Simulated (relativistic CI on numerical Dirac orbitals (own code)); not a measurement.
**Slater and spin-orbit integrals, Ac³¹⁺**

Calculated at this level of theory: Dirac-Coulomb-Breit CI, KLI orbitals optimised for each configuration, model QED (radiative potential, 1s self-energy scaled to tabulated hydrogen-like ionisation energies), unscaled Slater integrals (own radial code, finite nucleus).

Slater integrals F^k, G^k are unscaled and averaged over j, outside the closed core [Ar] 3d10; ζ comes from projecting the Hamiltonian with its Breit term on Σ l·s of the shell.

- 4s2 4p6 4d10 4f12: F^2(4f,4f) = 295000, F^4(4f,4f) = 191550, F^6(4f,4f) = 139830, ζ(4f) = 21668 cm⁻¹; <r>(4f) = 0.3524, <r^2>(4f) = 0.1432 (bohr units).
- 4s2 4p6 4d10 4f11 5s: F^2(4f,4f) = 297580, F^4(4f,4f) = 193340, F^6(4f,4f) = 141180, ζ(4f) = 22084, G^3(4f,5s) = 42712 cm⁻¹; <r>(4f) = 0.3498, <r^2>(4f) = 0.141, <r>(5s) = 0.6294, <r^2>(5s) = 0.4415 (bohr units).
- 4s2 4p6 4d9 4f13: ζ(4d) = 120770, F^2(4d,4f) = 273810, F^4(4d,4f) = 177980, G^1(4d,4f) = 294710, G^3(4d,4f) = 198160, G^5(4d,4f) = 144050, ζ(4f) = 21517 cm⁻¹; <r>(4d) = 0.3638, <r^2>(4d) = 0.1518, <r>(4f) = 0.3528, <r^2>(4f) = 0.1435 (bohr units).

Averages of the first 10 configurations, taken without configuration mixing, which lowers the lowest level and can move excited configurations by several eV; other configurations of the list can lie among them:

```
          Configuration  Parity  States  Average energy above the lowest level (eV)
      4s2 4p6 4d10 4f12    even      91                                        11.3
   4s2 4p6 4d10 4f11 5s     odd     728                                       169.4
       4s2 4p6 4d9 4f13     odd     140                                       355.0
  4s2 4p6 4d10 4f10 5s2    even    1001                                       339.5
   4s2 4p6 4d10 4f11 5p    even    2184                                       276.1
       4s2 4p6 4d8 4f14    even      45                                       701.4
4s2 4p6 4d10 4f10 5s 5p     odd   12012                                       442.9
      4s2 4p5 4d10 4f13    even      84                                       691.8
    4s2 4p6 4d9 4f12 5s    even    1820                                       510.9
   4s2 4p6 4d10 4f11 5f    even    5096                                       533.9
```

The calculation behind this took 2.8 s of wall time on one thread (processor not recorded).
